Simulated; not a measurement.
Series B-XY, Y = hydroxy, computed as singlets and as triplets. Gas-phase values, no solvent. One relaxed conformer stands for each flexible species; it need not be the lowest. Strings in code marks are SMILES.

Quantity: adiabatic spin-state energy, in kcal/mol.

A: `N[B-]O`: multiplicity 3 minus multiplicity 1
B: `C#C[B-]O`: multiplicity 3 minus multiplicity 1
C: `N#C[B-]O`: multiplicity 3 minus multiplicity 1
D: `C=C[B-]O`: multiplicity 3 minus multiplicity 1
E: `O[B-]O`: multiplicity 3 minus multiplicity 1

Task: Put the candidates in order of adiabatic spin-state energy, lowest first, for B3LYP/aug-cc-pVTZ // B3LYP-D3(BJ)/def2-TZVPD.

Result: B (8.72 kcal/mol), D (9.48 kcal/mol), C (11.7 kcal/mol), A (14.7 kcal/mol), E (20.9 kcal/mol)
